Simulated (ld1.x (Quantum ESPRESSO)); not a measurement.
**Building the ultrasoft potential for californium (PBEsol, scalar-relativistic).**

ld1.x (Quantum ESPRESSO) 7.5 input, shortened:

```
&input
   title='Cf', zed=98., rel=1, dft='PBESOL', iswitch=3,
   config='[Rn] 5f10 6d0.5 7s1.5 7p0'
 /
 &inputp
   pseudotype=3, tm=.true., lloc=-1, rcloc=1.25,
   nlcc=.true.
 /
8
6S  1  0   2.00   0.00  2.10  2.20  0.0
7S  2  0   1.50   0.00  2.10  2.20  0.0
6P  2  1   6.00   0.00  2.70  3.45  0.0
7P  3  1   0.00   0.00  2.70  3.45  0.0
6D  3  2   0.50   0.00  3.50  3.90  0.0
6D  3  2   0.00   1.90  3.50  3.90  0.0
5F  4  3  10.00   0.00  1.35  1.55  0.0
5F  4  3   0.00   0.90  1.35  1.55  0.0
 &test
   configts(1)='5f10 6s2 6p6 6d0.5 7s1.5 7p0'
 /
```

All-electron outer shells of the reference configuration (PBEsol, scalar-relativistic, ld1.x):

| shell | level (eV) | outermost node (bohr) | outermost maximum (bohr) |
| --- | --- | --- | --- |
| 5p | -262.03 | 0.37 | 0.63 |
| 5d | -126.29 | 0.39 | 0.71 |
| 6s | -56.25 | 0.69 | 1.18 |
| 6p | -24.09 | 0.79 | 1.44 |
| 7s | -4.00 | 1.56 | 3.29 |
| 5f | -3.98 | 0.38 | 0.87 |
| 7p | -0.90 | 2.05 | 5.09 |
| 6d | -0.78 | 0.95 | 2.44 |

(1) Is a potential produced?

Answers

(1) No. ld1.x (Quantum ESPRESSO) 7.5 stopped with "run_pseudo: Errors in PS-KS equation": the pseudo-atom solver did not find the valence states with the expected number of nodes, which is the usual sign of a ghost state. Before that it printed "Warning: n=2, l=1 expected 0 nodes, found 1".

Time and hardware: the calculation behind this lasted 1.8 s of wall time on one thread (processor not recorded).
